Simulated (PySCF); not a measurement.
Estimate the missing entries of this data sheet.

Compound: C₆H₇NO₂.
SMILES with atom numbers: `[NH2:1][C:2](=[O:3])[C:4]1=[CH:5][CH2:6][CH:7]=[CH:8][O:9]1` (hydrogens: H10, H11 on N1; H12 on C5; H13, H14 on C6; H15 on C7; H16 on C8)

Conformer (atom-mapped SMILES and torsion angles): `[NH2:1][C:2](=[O:3])[C:4]1=[CH:5][CH2:6][CH:7]=[CH:8][O:9]1`: N1–C2–C4–C5 180°, H–N1–C2–O3 180°, H–N1–C2–O3 0°.

```json
{"property": "point group of the GFN2-xTB geometry", "level": "GFN2-xTB", "value": "?"}
{"property": "rotational constants A, B, C of the GFN2-xTB geometry", "level": "GFN2-xTB", "value": "?"}
{"property": "dipole moment", "level": "B3LYP/def2-SVPD", "value": "3.47 D"}
{"property": "HOMO energy", "level": "B3LYP/def2-SVPD", "value": "-6.30 eV"}
{"property": "LUMO energy", "level": "B3LYP/def2-SVPD", "value": "?"}
{"property": "lowest singlet excitation", "level": "TDDFT B3LYP/def2-SVPD", "value": "?"}
{"property": "strongest line among the 8 lowest singlet transitions", "level": "TDDFT B3LYP/def2-SVPD", "value": "?"}
{"property": "lowest triplet excitation (Tamm–Dancoff)", "level": "TDA B3LYP/def2-SVPD", "value": "?"}
{"property": "static isotropic polarisability", "level": "B3LYP/def2-SVPD", "value": "?"}
{"property": "electronic spatial extent ⟨r²⟩ about the centre of nuclear charge", "level": "B3LYP/def2-SVPD", "value": "1192 bohr²"}
```

Gas-phase values; electronic properties from PySCF, density fitting. The structure is a single GFN2-xTB conformer in the gas phase; no vibrational or solvent corrections.

(1) The static isotropic polarisability?

(2) Give the point group of the GFN2-xTB geometry.

(3) Give the strongest line among the 8 lowest singlet transitions.

(4) The lowest triplet excitation (Tamm–Dancoff)?

(5) Give the rotational constants A, B, C of the GFN2-xTB geometry.

(6) Give the LUMO energy.

(7) The lowest singlet excitation?

Results:

(1) 83.5 au.

(2) Cs.

(3) S7 at 6.48 eV (191 nm, f = 0.416).

(4) 3.28 eV.

(5) 3.662, 1.255, 0.940 GHz.

(6) -1.21 eV.

(7) 4.35 eV (285 nm, f = 0.012).

No computed singlet falls in the visible range (750 to 380 nm, 1.65 to 3.26 eV); S1 lies 1.09 eV above its blue end. The rotational constants make it an asymmetric top with κ = (2B − A − C)/(A − C) = -0.77, nearer the prolate limit (−1). The dipole equals about 11.6 × 10⁻³⁰ C·m (1 D = 3.33564 × 10⁻³⁰ C·m). With B = h/(8π²I), that is 505.379 GHz u Å² over I, the principal moments of inertia are 138.0, 402.6 and 537.5 u Å² (most abundant isotopes); the inertial defect Ic − Ia − Ib is -3.1 u Å² (zero for a rigid planar frame, negative otherwise). The polarisability is 12.37 Å³ as a volume (1 au = 0.148185 Å³), or 1.27 au for each of the 66 electrons. A dipole of 3.47 D is allowed in Cs, and pure rotational transitions are dipole-allowed.

The TDDFT B3LYP/def2-SVPD run behind this (16 atoms in its input) took 1.9 min (wall time) on one thread (processor not recorded).
